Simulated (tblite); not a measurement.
C₇H₁₅OP₂ (charge +1).
Geometry (GFN2-xTB, Å), atoms numbered from 1 in this order:
```xyz
25
C7H15OP2 angstrom
C      1.6014   -1.7707    0.7492
P      0.4628   -0.5385    0.0823
C      1.3833    0.7982   -0.7320
P      2.1761    1.9171    0.5868
C     -0.7155   -1.2953   -1.0910
C     -2.1054   -0.6641   -0.8963
C     -1.9521    0.8315   -0.6589
O     -2.1437    1.6482   -1.5138
C     -1.4897    1.2074    0.7404
C     -0.5961    0.1456    1.3881
H      2.1754   -2.2190   -0.0626
H      1.0374   -2.5489    1.2636
H      2.2831   -1.2939    1.4538
H      2.1163    0.3683   -1.4192
H      0.6695    1.3926   -1.3116
H      2.6583    2.8256   -0.3485
H      3.3836    1.2197    0.6274
H     -0.3552   -1.1222   -2.1092
H     -0.7557   -2.3749   -0.9243
H     -2.6188   -1.1196   -0.0496
H     -2.7063   -0.8218   -1.7926
H     -0.9719    2.1687    0.6828
H     -2.3850    1.3716    1.3462
H     -1.1748   -0.6802    1.8125
H      0.0123    0.5789    2.1857
```

Computed with GFN2-xTB (tblite): harmonic, unscaled wavenumbers at the GFN2-xTB geometry, gas phase. Against measured fundamentals such values can be off by several per cent, at times by over 20. Modes of hydrogen on phosphorus can be 10 to 20 % off. One conformer, not necessarily the lowest.

Harmonic wavenumbers (cm⁻¹): 35.5, 60.0, 103.6, 113.3, 146.2, 162.2, 172.0, 209.1, 224.3, 231.7, 279.1, 320.1, 365.4, 440.6, 492.1, 604.5, 622.5, 662.7, 687.0, 733.7, 743.0, 761.8, 771.5, 808.7, 839.9, 843.5, 870.9, 882.5, 888.8, 912.6, 968.1, 1003.9, 1020.1, 1036.4, 1050.7, 1102.8, 1112.3, 1117.9, 1126.2, 1139.1, 1186.6, 1227.4, 1231.0, 1279.7, 1295.0, 1310.5, 1368.3, 1391.1, 1393.5, 1400.4, 1406.4, 1433.6, 1459.2, 1792.0, 2296.1, 2365.1, 2930.3, 2938.3, 2941.4, 2948.6, 2955.6, 2960.1, 2968.8, 2983.8, 2989.4, 2994.8, 2997.4, 3003.9, 3016.7.

A = 1308, B = 808.2, C = 631.9 MHz; mass 177.060 u (most abundant isotopes); point group C1, symmetry number 1.

Question: Zero-point energy?

Answer: Half the sum of the wavenumbers: 44066 cm⁻¹ = 527.15 kJ/mol.

Question: Give the ideal-gas entropy at 273.15 K and 1 bar in the rigid-rotor, harmonic-oscillator model (classical rotation).

Answer: Translation 171.59, rotation 126.75, vibration 153.60: S = 451.9 J/(mol K).

Question: And Cp and H(273.15 K) − H(0)?

Answer: Cp = 193.68 J/(mol K), of which vibrations give 160.42 (their classical limit is 69 R = 573.7); H(273.15 K) − H(0) = 31.28 kJ/mol without the zero-point energy, 22.19 from vibrations.

Question: What must be added to the electronic energy to get the Gibbs energy at 273.15 K and 1 bar?

Answer: ZPE + [H(273.15 K) − H(0)] − T·S = 527.15 + 31.28 − 123.45 = 434.98 kJ/mol.

Question: Which modes carry the vibrational entropy at 273.15 K?

Answer: 35.5 cm⁻¹: 22.27; 60.0 cm⁻¹: 17.93; 103.6 cm⁻¹: 13.45; 113.3 cm⁻¹: 12.73; 146.2 cm⁻¹: 10.69; 162.2 cm⁻¹: 9.87 J/(mol K); the other 63 give 66.66 together.

Hindered rotation and anharmonicity are outside this model. Other conformers, if any are populated, would add a mixing term that is left out. The structure is chiral; the term R ln 2 for an equal mix with its mirror image is left out.

Time: 2.6 s of wall time. Hardware: Arm Neoverse N1, one thread, no GPU, on a shared host. This covers the Hessian and the dipole derivatives.
